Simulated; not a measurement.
Consider the formal exchange of groups at a C–O bond: `C=C(F)O[SiH3]` + `FC=C(F)F` → `C=C(F)C(F)=C(F)F` + `O[SiH3]`.

Isolated molecules relaxed with PBE0-D4/def2-TZVP; ΔE leaves out vibrations. CCSD(T)/CBS adds triple-zeta CCSD(T) − MP2 to the extrapolated MP2 energy (def2 sets, frozen cores). Functionals use def2-TZVPP. B3LYP here is the variant with VWN-RPA as its local correlation; programs differ in this. Each species was taken in one conformer, which may not be the lowest.

`C=C(F)O[SiH3]`:

```xyz
10

C    -1.232   -1.718    0.281
C    -0.271   -0.820    0.162
F     1.018   -1.149    0.346
O    -0.418    0.461   -0.138
Si    0.802    1.594   -0.290
H    -0.987   -2.738    0.531
H    -2.258   -1.423    0.126
H     0.077    2.837   -0.630
H     1.734    1.212   -1.376
H     1.536    1.744    0.988
```

`FC=C(F)F`:

Cartesian coordinates in Å:
```
F -0.391 1.516 0.820
C -0.562 0.379 0.147
C 0.469 -0.385 -0.162
F 1.714 -0.128 0.143
F 0.348 -1.512 -0.823
H -1.577 0.130 -0.124
```

`C=C(F)C(F)=C(F)F`:

Z-matrix (Å, degrees):
```
C
C 1 1.324
H 1 1.081 2 120.2
H 1 1.079 2 120.1 3 -180.0
F 2 1.336 1 121.1 3 0.0
C 2 1.450 1 125.2 3 -180.0
F 6 1.337 2 115.0 1 0.0
C 6 1.333 2 127.9 1 -179.9
F 8 1.307 6 122.6 2 -180.0
F 8 1.303 6 125.5 2 0.0
```

`O[SiH3]`:

Z-matrix (Å, degrees):
```
Si
O 1 1.648
H 1 1.489 2 111.7
H 1 1.489 2 111.7 3 120.9
H 1 1.481 2 105.9 3 -119.6
H 2 0.957 1 117.9 3 -60.5
```

CCSD(T)/CBS gives -28.5 kJ/mol.

(1) Another level gave -24.1 kJ/mol. Which?
A. ωB97X-V/def2-TZVPP
B. HF/def2-TZVPP
C. r2SCAN/def2-TZVPP
D. B3LYP-D4/def2-TZVPP

Largest T1 diagnostic among the species: 0.013.

Answers

(1) D. B3LYP-D4 -24.1, r2SCAN -29.4, HF/def2-TZVPP -12.2, ωB97X-V -20.0 kJ/mol.

In def2-TZVPP, CCSD(T) changes the Hartree–Fock value by −14.6 kJ/mol (the triples alone add −2.6 kJ/mol) and MP2 changes it by −18.5 kJ/mol.

CCSD(T)/CBS has its own doubt, a few kJ/mol and more with outer-core shells, so smaller differences from it don't rank the levels.

Wall times of runs on species here (6 to 10 atoms): PBE0-D4/def2-TZVPP single point (4 runs), 1 to 2.3 s each; B3LYP-D4/def2-TZVPP single point (4 runs), 1.2 to 3.5 s each; wB97X-V/def2-TZVPP single point (4 runs), 3 to 5.5 s each; PBE0-D4/def2-TZVP relaxation (4 runs), 6 to 26 s each; PBE0-D4/def2-TZVP vibrational analysis (3 runs), 22 s to 2.2 min each; CCSD(T)/def2-TZVPP single point (4 runs), 5.5 s to 5.9 min each. They ran on 2 to 8 threads of Arm Neoverse V1 or Arm Neoverse V2 (where recorded). Some hosts were shared, so the times are rough. The program was a development build.
